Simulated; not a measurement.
Basis sets compared for cis-PdBr2(CNMe)2 (C4H6Br2N2Pd). The state is a singlet with charge 0. Geometry B3LYP-D4/def2-SVP. The program on 4 threads of Arm Neoverse V1 on a shared host; times are rough, and most runs start from earlier orbitals.

```xyz
15

Br   -3.378   -1.682   -0.555
Br   -2.299   -1.039    2.865
C     0.087    0.089    1.548
C     1.907    1.022    3.109
C    -0.802   -0.431   -1.251
C    -0.295   -0.249   -3.768
N     0.955    0.532    2.186
N    -0.495   -0.311   -2.369
Pd   -1.421   -0.681    0.581
H     1.549    0.841    4.134
H     2.052    2.103    2.961
H     2.870    0.508    2.965
H    -1.150   -0.716   -4.279
H     0.627   -0.785   -4.039
H    -0.208    0.799   -4.088
```

In the def2 sets Pd takes a core potential; there is no spin–orbit coupling. No other spin state of charge 0 was run. Another isomer (singlet) lies 0.23 eV lower at PBE0-D4/def2-TZVP; other spin states weren't run for this one.

Binding counts from free atoms (Br doublet, C triplet, N quartet, Pd singlet, H doublet) in the same basis, without a counterpoise term.

```json
{"level": "PBE-D4/def2-SVP", "functions": "209", "energy (Eh)": "-5539.9179", "HOMO (eV)": "-5.07", "LUMO (eV)": "-2.65", "binding per atom (eV)": "4.22", "wall time": "4.2 s"}
{"level": "PBE0-D4/def2-SVP", "functions": "209", "energy (Eh)": "-5540.0640", "HOMO (eV)": "-6.23", "LUMO (eV)": "-1.83", "binding per atom (eV)": "4.06", "wall time": "8 s"}
```

Estimate the rows for PBE-D4/def2-TZVP (with forces), PBE0-D4/def2-TZVP.


| level | functions | energy (Eh) | HOMO (eV) | LUMO (eV) | binding per atom (eV) | wall time |
| --- | --- | --- | --- | --- | --- | --- |
| PBE-D4/def2-TZVP (with forces) | 358 | -5540.8712 | -5.32 | -2.85 | 4.18 | 10 s |
| PBE0-D4/def2-TZVP | 358 | -5541.0127 | -6.45 | -1.99 | 4.02 | 21 s |
